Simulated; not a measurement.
Start from `CC(I)CI` and change one atom or group to get `CCCI`.

PBE0-D4/def2-TZVP geometries, multiplicity 1. Each molecule was computed in one conformer, which needn't be the lowest.

Elements past krypton have def2 core potentials.

```
                                          property  `CC(I)CI`
  size of the dipole moment (B3LYP/def2-TZVPP) / D       0.60
              HOMO–LUMO gap (PBE0/def2-TZVPP) / eV       5.90
               LUMO energy (B3LYP/def2-TZVPP) / eV      -1.75
size of the dipole moment (ωB97M-V/def2-TZVPP) / D       0.58
             LUMO energy (ωB97M-V/def2-TZVPP) / eV       0.40
                 LUMO energy (PBE/def2-TZVPP) / eV      -2.41
```

Question: What does the change do to each property? (An estimate is asked.)

Answer: The calculation gave: 
```csv
property,`CCCI`,shift
size of the dipole moment (B3LYP/def2-TZVPP) / D,2.05,1.45
HOMO–LUMO gap (PBE0/def2-TZVPP) / eV,6.52,0.62
LUMO energy (B3LYP/def2-TZVPP) / eV,-0.89,0.86
size of the dipole moment (ωB97M-V/def2-TZVPP) / D,2.03,1.45
LUMO energy (ωB97M-V/def2-TZVPP) / eV,1.29,0.89
LUMO energy (PBE/def2-TZVPP) / eV,-1.56,0.85
```

With PBE0 the HOMO rises by 0.28 eV and the LUMO rises by 0.90 eV, so the gap widens by about 0.62 eV. PBE moves the HOMO by 0.29 eV and ωB97M-V by 0.25 eV. Dipoles are sizes alone; their direction can turn.

B3LYP here is the variant with VWN-RPA as its local correlation; programs differ in this.

Positive LUMOs are unbound, so they and the gaps depend on the basis.

Wall times of runs on species here (11 atoms): PBE0-D4/def2-TZVPP single point (2 runs), 2.6 to 3.2 s each on 2 to 4 threads, plus one NVIDIA H100 GPU for one of the runs; PBE0-D4/def2-TZVP vibrational analysis, 2.3 min on one NVIDIA H100 GPU, with 2 threads. They ran on AMD EPYC 7R13 or Arm Neoverse V2. The hosts and some GPUs were shared, so the times are rough. The program was a development build.
